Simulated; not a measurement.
Species: Fm+. Configuration: [Rn] 5f11.5 7s1.5 (fractional occupations, a model configuration).

All-electron calculation, scalar-relativistic Kohn-Sham, PBEsol, spin-polarised, spherical densities, point nucleus; open shells are filled with parallel spins first (spin-orbit coupling, left out, can overturn this in heavy ions). Program: a radial shooting solver on a logarithmic mesh with Libxc functionals.

Energy parts (eV):
part                       energy
total                  -944923.79
kinetic                1161224.60
electron-nucleus      -2437783.67
Hartree                 346401.45
exchange-correlation    -14766.17

Orbitals (lengths in bohr, moments of r in powers of bohr; r(90%) holds 90 % of the orbital's charge):
orbital  occ.  eigenvalue (eV)  r(90%)
1s up       1        -142959.0  0.0224
1s down     1        -142959.0  0.0224
2s up       1        -27630.59  0.0788
2s down     1        -27630.57  0.0788
2p up       3        -22150.83  0.0789
2p down     3        -22150.82  0.0789
3s up       1        -7162.723   0.191
3s down     1        -7162.367   0.191
3p up       3        -5672.539   0.204
3p down     3        -5672.159   0.204
3d up       5        -4556.155   0.193
3d down     5        -4555.850   0.193
4s up       1        -1916.390   0.399
4s down     1        -1916.148   0.399
4p up       3        -1432.122   0.439
4p down     3        -1431.912   0.439
4d up       5        -1006.939   0.464
4d down     5        -1006.704   0.464
4f up       7        -576.8549   0.467
4f down     7        -576.5005   0.467
5s up       1        -448.0383   0.797
5s down     1        -446.9737   0.797
5p up       3        -292.8667   0.913
5p down     3        -291.5305   0.913
5d up       5        -147.3020    1.08
5d down     5        -145.7761    1.08
6s up       1         -70.3193    1.77
6s down     1         -69.0023    1.77
6p up       3         -34.4277    2.30
6p down     3         -33.4649    2.31
5f up       7         -15.3892    1.74
5f down   4.5         -13.9296    1.77
7s up       1         -10.6053    4.85
7s down   0.5         -10.0378    4.92

The highest occupied level is 7s down at -10.038 eV. Spin moment in Bohr magnetons: 3. Summed over all electrons, <r^2> = 70.12 bohr^2, which gives a Langevin (diamagnetic) susceptibility term of -55.5 x 10^-6 cm^3/mol. The density falls to 0.001 e/bohr^3 at r = 4.53 bohr.

Time and hardware: the calculation behind this took 0.53 s of wall time on one thread (processor not recorded).
